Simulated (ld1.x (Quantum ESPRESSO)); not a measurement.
**PBE ultrasoft dataset for astatine, scalar-relativistic all-electron reference.**

- Element: At (Z = 85)
- Generator: ld1.x (Quantum ESPRESSO) 7.5
- Type: ultrasoft
- Functional: PBE
- Relativity: scalar-relativistic
- Frozen core: [Xe]
- Valence charge: 31
- Reference configuration: 4f14 5d10 6s1 6p6
- Partial waves: 6s (bound): rcut 1.55, rcutus 1.65 bohr; 6s channel at 3.35 Ry: rcut 1.55, rcutus 1.65 bohr; 6p (bound): rcut 1.80, rcutus 2.25 bohr; 6p channel at -0.2 Ry: rcut 1.80, rcutus 2.25 bohr; 5d (bound): rcut 1.20, rcutus 1.45 bohr; 5d channel at 1.6 Ry: rcut 1.20, rcutus 1.45 bohr; 4f (bound): rcut 0.70, rcutus 0.90 bohr; 4f channel at -13.2 Ry: rcut 0.70, rcutus 0.90 bohr
- Local potential: all-electron potential smoothed inside 1.90 bohr (lloc = -2)
- Core correction: none
- Augmentation charge: PSQ, radius 0.55 bohr

All-electron outer shells of the reference configuration (PBE, scalar-relativistic, ld1.x):

| shell | level (eV) | outermost node (bohr) | outermost maximum (bohr) |
| --- | --- | --- | --- |
| 4f | -196.21 | – | 0.33 |
| 5s | -188.21 | 0.43 | 0.74 |
| 5p | -118.49 | 0.46 | 0.82 |
| 5d | -41.17 | 0.49 | 0.96 |
| 6s | -20.31 | 0.93 | 1.70 |
| 6p | -7.29 | 1.07 | 2.16 |

**Question.** Does this generation succeed?

**Answer.** No. ld1.x (Quantum ESPRESSO) 7.5 stopped with "compute_phius: problems with find_qi": no Bessel wave vectors were found that match the logarithmic derivative at the chosen radius. Before that it printed "qmax not found".

Time and hardware: the calculation behind this lasted 0.13 s of wall time on one thread (processor not recorded).
